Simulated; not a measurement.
`C[SiH]1SS1`. Total charge 0; spin multiplicity 1.

```xyz
8

C     0.187   -0.186    1.105
Si   -0.314    0.354   -0.592
S    -0.558   -1.077   -2.109
S     1.088    0.307   -2.155
H     0.660    0.640    1.642
H    -0.689   -0.505    1.675
H     0.890   -1.017    1.037
H    -1.266    1.486   -0.603
```

Question: List the harmonic frequencies (cm⁻¹, unscaled) at PBE0-D4/def2-TZVP. (Best estimate.)

Answer: The calculation gave: 143, 168, 206, 431, 464, 587, 606, 696, 770, 789, 908, 1273, 1439, 1440, 2256, 3052, 3134, 3159.

Question: Is this a minimum?

Answer: Yes, all 18 modes are real.

Question: Give the ideal-gas thermochemistry at 298.15 K and 1 bar (rigid rotor, harmonic oscillator; point group Cs, symmetry number 1).

Answer: Zero-point energy 128.7 kJ/mol; H(298) − E = 146.6 kJ/mol; entropy 323.9 J/(mol·K), of which translation 167.3, rotation 111.5, vibration 45.1; G(298) − E = 50.0 kJ/mol.

Wall times of runs on this molecule (8 atoms): PBE0-D4/def2-TZVP relaxation, 23 s; PBE0-D4/def2-TZVP vibrational analysis, 1.9 min. They ran on 2 threads of Arm Neoverse V2. The hosts were shared, and the program was a development build.
